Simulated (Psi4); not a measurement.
C$_{7}$H$_{7}$O, charge -1, singlet, geometry from GFN2-xTB (a state made from the parent by changing its charge) (a gas-phase anion, which may not be bound at this level); MP2/STO-3G (Psi4 1.11).

The Psi4 input:
```
memory 2 GB

molecule mol {
-1 1
  C    -2.804405   -0.319831   -0.104871
  C    -1.310307   -0.144215   -0.039032
  C    -0.458425   -1.245443    0.021675
  C     0.905664   -1.104561    0.066585
  C     1.549066    0.174619    0.052742
  O     2.801993    0.314018    0.093732
  C     0.642139    1.279914   -0.010335
  C    -0.720418    1.116519   -0.054534
  H    -3.145997   -1.064904    0.617809
  H    -3.123622   -0.655987   -1.097631
  H    -3.313649    0.620976    0.107676
  H    -0.894682   -2.243621    0.035707
  H     1.538188   -1.985400    0.116111
  H     1.066248    2.279063   -0.021667
  H    -1.362308    1.995718   -0.101247
}

set basis sto-3g
set reference rhf
set puream true

energy('mp2')
print_variables()
```

Question: What does Psi4 print? Leave out banner, timings and long lists.

Answer: 
```
    SCF Algorithm Type (re)set to DF.

   => Loading Basis Set <=

    Name: STO-3G
    Role: ORBITAL
    Keyword: BASIS

         ---------------------------------------------------------
                                   SCF
               by Justin Turney, Rob Parrish, Andy Simmonett
                          and Daniel G. A. Smith
                              RHF Reference
         ---------------------------------------------------------

  ==> Geometry <==

    Molecular point group: c1
    Full point group: C1

    Geometry (in Angstrom), charge = -1, multiplicity = 1:

       Center              X                  Y                   Z               Mass
    ------------   -----------------  -----------------  -----------------  -----------------
         C           -2.889872918759    -0.329586388396    -0.108047725294    12.000000000000
         C           -1.395774918759    -0.153970388396    -0.042208725294    12.000000000000
         C           -0.543892918759    -1.255198388396     0.018498274706    12.000000000000
         C            0.820196081241    -1.114316388396     0.063408274706    12.000000000000
         C            1.463598081241     0.164863611604     0.049565274706    12.000000000000
         O            2.716525081241     0.304262611604     0.090555274706    15.994914619570
         C            0.556671081241     1.270158611604    -0.013511725294    12.000000000000
         C           -0.805885918759     1.106763611604    -0.057710725294    12.000000000000
         H           -3.231464918759    -1.074659388396     0.614632274706     1.007825032230
         H           -3.209089918759    -0.665742388396    -1.100807725294     1.007825032230
         H           -3.399116918759     0.611220611604     0.104499274706     1.007825032230
         H           -0.980149918759    -2.253376388396     0.032530274706     1.007825032230
         H            1.452720081241    -1.995155388396     0.112934274706     1.007825032230
         H            0.980780081241     2.269307611604    -0.024843725294     1.007825032230
         H           -1.447775918759     1.985962611604    -0.104423725294     1.007825032230

  Running in c1 symmetry.

  Rotational constants: A =      0.18711  B =      0.05043  C =      0.04002 [cm^-1]
  Rotational constants: A =   5609.36772  B =   1511.91704  C =   1199.79404 [MHz]
  Nuclear repulsion =  332.270282348571016

  Charge       = -1
  Multiplicity = 1
  Electrons    = 58
  Nalpha       = 29
  Nbeta        = 29

  ==> Algorithm <==

  SCF Algorithm Type is DF.
  DIIS enabled.
  MOM disabled.
  Fractional occupation disabled.
  Guess Type is SAD.
  Energy threshold   = 1.00e-08
  Density threshold  = 1.00e-08
  Integral threshold = 1.00e-12

  ==> Primary Basis <==

  Basis Set: STO-3G
    Blend: STO-3G
    Number of shells: 31
    Number of basis functions: 47
    Number of Cartesian functions: 47
    Spherical Harmonics?: true
    Max angular momentum: 1

   => Loading Basis Set <=

    Name: (STO-3G AUX)
    Role: JKFIT
    Keyword: DF_BASIS_SCF

  ==> Integral Setup <==

  SCF_SUBTYPE=INCORE selected. In-core MEM_DF algorithm will be used.
  Using in-core AOs.

  ==> MemDFJK: Density-Fitted J/K Matrices <==

    J tasked:                   Yes
    K tasked:                   Yes
    wK tasked:                   No
    Algorithm:                 Core
    Schwarz Cutoff:           1E-12
    Mask sparsity (%):       2.1729
    Fitting Condition:        1E-10

   => Auxiliary Basis Set <=

  Basis Set: (STO-3G AUX)
    Blend: DEF2-UNIVERSAL-JKFIT
    Number of shells: 242
    Number of basis functions: 728
    Number of Cartesian functions: 856
    Spherical Harmonics?: true
    Max angular momentum: 4

  Minimum eigenvalue in the overlap matrix is 1.7192698906E-01.
  Reciprocal condition number of the overlap matrix is 6.7804338724E-02.
    Using symmetric orthogonalization.

  ==> Pre-Iterations <==

[...]
  Energy and wave function converged.

  ==> Post-Iterations <==

    Orbital Energies [Eh]
    ---------------------

    Doubly Occupied:

[...]
    Virtual:

[...]
    Final Occupation by Irrep:
              A
    DOCC [    29 ]
    NA   [    29 ]
    NB   [    29 ]

  @DF-RHF Final Energy:  -339.57036513149365

   => Energetics <=

    Nuclear Repulsion Energy =            332.2702823485710155
    One-Electron Energy =               -1136.1914737147787946
    Two-Electron Energy =                 464.3508262347140771
    Total Energy =                       -339.5703651314936451

Computation Completed

Properties will be evaluated at   0.000000,   0.000000,   0.000000 [a0]

Properties computed using the SCF density matrix

 Multipole Moments:

 ------------------------------------------------------------------------------------
     Multipole            Electronic (a.u.)      Nuclear  (a.u.)        Total (a.u.)
 ------------------------------------------------------------------------------------

 L = 1.  Multiply by 2.5417464519 to convert [e a0] to [Debye]
 Dipole X            :          7.3617686           -9.2061133           -1.8443448
 Dipole Y            :          0.8403375           -1.0507938           -0.2104563
 Dipole Z            :          0.2813079           -0.3421904           -0.0608825
 Magnitude           :                                                    1.8573115

 ------------------------------------------------------------------------------------

  //>>>>>>>>>>>>>>>>>>>>>>>>>>>>>>>>>>>//
  //               DFMP2               //
  //<<<<<<<<<<<<<<<<<<<<<<<<<<<<<<<<<<<//

   => Loading Basis Set <=

    Name: (STO-3G AUX)
    Role: RIFIT
    Keyword: DF_BASIS_MP2

	 --------------------------------------------------------
	                          DF-MP2
	      2nd-Order Density-Fitted Moller-Plesset Theory

	        Rob Parrish, Justin Turney, Andy Simmonett,
	           Ed Hohenstein, and C. David Sherrill
	 --------------------------------------------------------

   => Auxiliary Basis Set <=

  Basis Set: (STO-3G AUX)
    Blend: DEF2-SVP-RI
    Number of shells: 170
    Number of basis functions: 482
    Number of Cartesian functions: 545
    Spherical Harmonics?: true
    Max angular momentum: 3

	 --------------------------------------------------------
	                 NBF =    47, NAUX =   482
	 --------------------------------------------------------
	   CLASS    FOCC     OCC    AOCC    AVIR     VIR    FVIR
	   PAIRS       0      29      29      18      18       0
	 --------------------------------------------------------

	-----------------------------------------------------------
	 ==================> DF-MP2 Energies <====================
	-----------------------------------------------------------
	 Reference Energy          =    -339.5703651314936451 [Eh]
	 Singles Energy            =      -0.0000000000000000 [Eh]
	 Same-Spin Energy          =      -0.0891017597866022 [Eh]
	 Opposite-Spin Energy      =      -0.3544038635140182 [Eh]
	 Correlation Energy        =      -0.4435056233006204 [Eh]
	 Total Energy              =    -340.0138707547942545 [Eh]
	-----------------------------------------------------------
	 ================> DF-SCS-MP2 Energies <==================
	-----------------------------------------------------------
	 SCS Same-Spin Scale       =       0.3333333333333333 [-]
	 SCS Opposite-Spin Scale   =       1.2000000000000000 [-]
	 SCS Same-Spin Energy      =      -0.0297005865955341 [Eh]
	 SCS Opposite-Spin Energy  =      -0.4252846362168218 [Eh]
	 SCS Correlation Energy    =      -0.4549852228123559 [Eh]
	 SCS Total Energy          =    -340.0253503543059992 [Eh]
	-----------------------------------------------------------

  Variable Map:
  ----------------------------------------------------------------------------
[...]
  Array Variable Map:
  ----------------------------------------------------------------------------
[...]
[...]
```
